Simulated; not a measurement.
The first iterations of a band of C₃H₈OSe (13 atoms, charge 0, multiplicity 1).

Level of theory: RKS PBE/def2-SVP.

* movable images: 5
* climbing image: yes
* spring: 5.0 eV/Å²
* optimiser: quadratic models (default)
* start path: through a guess of the saddle point
* force threshold: 0.05 eV/Å
* iteration limit: 60
* end points: relaxed

First end point:

```xyz
13
Properties=species:S:1:pos:R:3
C -1.470 0.791 1.298
O -0.426 -0.076 0.935
C -0.227 -0.158 -0.455
C 0.995 -1.016 -0.735
Se 2.703 -0.256 -0.079
H -1.284 1.841 0.960
H -1.543 0.787 2.403
H -2.456 0.471 0.877
H -1.118 -0.622 -0.958
H -0.099 0.860 -0.906
H 1.097 -1.225 -1.816
H 0.896 -1.986 -0.208
H 2.951 0.555 -1.301
```

Last end point:

```xyz
13
Properties=species:S:1:pos:R:3
C -1.562 0.731 1.394
O -0.471 0.008 0.883
C -0.455 -0.026 -0.555
C 0.654 -0.840 -1.120
Se 2.291 -0.018 -0.973
H -1.568 1.797 1.050
H -1.492 0.723 2.500
H -2.547 0.285 1.102
H -1.417 -0.466 -0.927
H -0.425 1.027 -0.941
H 3.216 -0.383 0.263
H 0.652 -1.919 -0.888
H 3.142 -0.955 -1.774
```

| iteration | highest image above the first end (eV) | largest band force component (eV/Å) |
| --- | --- | --- |
| 1 | 12.544 | 29.294 |
| 2 | 6.042 | 12.936 |
| 3 | 4.123 | 5.739 |
| 4 | 3.987 | 2.180 |
| 5 | 3.881 | 1.277 |
| 6 | 3.761 | 0.714 |
| 7 | 3.738 | 0.664 |
| 8 | 3.728 | 1.033 |

Task: Does the band converge within its limit, and where does its top end?

Result: The forces met the threshold. It ended after 25 iterations with the highest image 3.717 eV above the first end. Neighbouring images differ by up to 3.1 eV, so the band resolves the path poorly. A vibrational analysis at the climbing image gives one clearly imaginary mode, 901i cm⁻¹: a first-order saddle point. The orbitals stay closed-shell, which can raise the energy where a bond breaks towards radicals; this wasn't checked here.

Time of the run: 120 s on 2 threads of AMD EPYC 9R45 96-Core Processor (Zen 5), on a shared host, peak memory 0.19 GiB.
